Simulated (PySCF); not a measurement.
GaH2Ph: 4 charge schemes on one density

GaH2Ph, C₆H₇Ga.
Cartesian coordinates in Å at the PBE0-D3(BJ)/def2-SVP level; atoms count from 1:
```xyz
14
C6H7Ga angstrom
Ga     1.3986    2.3290   -0.0081
H      2.2921    2.6919    1.2338
H      1.2888    3.2804   -1.2552
C      0.3965    0.6527   -0.0016
C      0.4642   -0.2287    1.0920
C     -0.2542   -1.4231    1.1021
C     -1.0578   -1.7592    0.0125
C     -1.1411   -0.9011   -1.0841
C     -0.4203    0.2919   -1.0881
H      1.0905    0.0219    1.9540
H     -0.1887   -2.0952    1.9616
H     -1.6224   -2.6952    0.0180
H     -1.7704   -1.1644   -1.9380
H     -0.4953    0.9552   -1.9557
```

Density: PBE0/pcSseg-1 (pcSseg-2 on Ga) (PySCF); schemes: Mulliken, IAO, Hirshfeld and ESP-fitted. Geometry: PBE0-D3(BJ)/def2-SVP, one conformer, isolated molecule. The calculation is non-relativistic, for gallium too.

Give the atomic charges in each scheme.

In e:

```tsv
atom	environment	Mulliken	IAO	Hirshfeld	ESP-fitted
Ga1	gallium bonded to C and 2 H	+0.410	+0.521	+0.416	+0.600
H2	hydrogen on Ga1	-0.062	-0.141	-0.140	-0.224
H3	hydrogen on Ga1	-0.062	-0.141	-0.140	-0.225
C4	carbon bonded to 2 C and Ga	-0.354	-0.289	-0.140	+0.007
C5	carbon bonded to 2 C and H	-0.090	-0.124	-0.050	-0.283
C6	carbon bonded to 2 C and H	-0.063	-0.152	-0.049	-0.006
C7	carbon bonded to 2 C and H	-0.088	-0.137	-0.040	-0.256
C8	carbon bonded to 2 C and H	-0.063	-0.152	-0.049	-0.003
C9	carbon bonded to 2 C and H	-0.090	-0.124	-0.050	-0.273
H10	hydrogen on C5	+0.085	+0.143	+0.044	+0.138
H11	hydrogen on C6	+0.096	+0.150	+0.050	+0.117
H12	hydrogen on C7	+0.100	+0.152	+0.052	+0.159
H13	hydrogen on C8	+0.096	+0.150	+0.050	+0.115
H14	hydrogen on C9	+0.085	+0.143	+0.044	+0.134
```

Mean size of the charges over all atoms: ESP-fitted 0.181 e, IAO 0.180 e, Mulliken 0.125 e, Hirshfeld 0.094 e. Each set sums to the total charge, 0, to within 0.001 e. The Mulliken scheme gives each basis function's population to the atom it is centred on and halves the overlap population of two atoms between them.

Lowest charge. The schemes don't all agree: Mulliken C4 (-0.354); IAO C4 (-0.289); Hirshfeld H2, H3 and C4 (-0.140); ESP-fitted C5 (-0.283).

Highest charge. All schemes agree: Mulliken Ga1 (+0.410); IAO Ga1 (+0.521); Hirshfeld Ga1 (+0.416); ESP-fitted Ga1 (+0.600).

How many electrons does the IAO scheme count on C4?

Z − q = 6 − (-0.289) = 6.289.

Sum the charges by element, for elements with more than one atom.

```json
{"element": "H", "atoms": "7", "Mulliken": "+0.338", "IAO": "+0.457", "Hirshfeld": "-0.038", "ESP-fitted": "+0.215"}
{"element": "C", "atoms": "6", "Mulliken": "-0.748", "IAO": "-0.979", "Hirshfeld": "-0.378", "ESP-fitted": "-0.814"}
```

Timing: the PBE0/pcSseg-1 Ga:pcSseg-2 NMR shielding run behind this (14 atoms in its input) took 68 s of wall time on one thread of Arm Neoverse N1, with a peak memory of 1 GiB. The host was shared with other jobs.
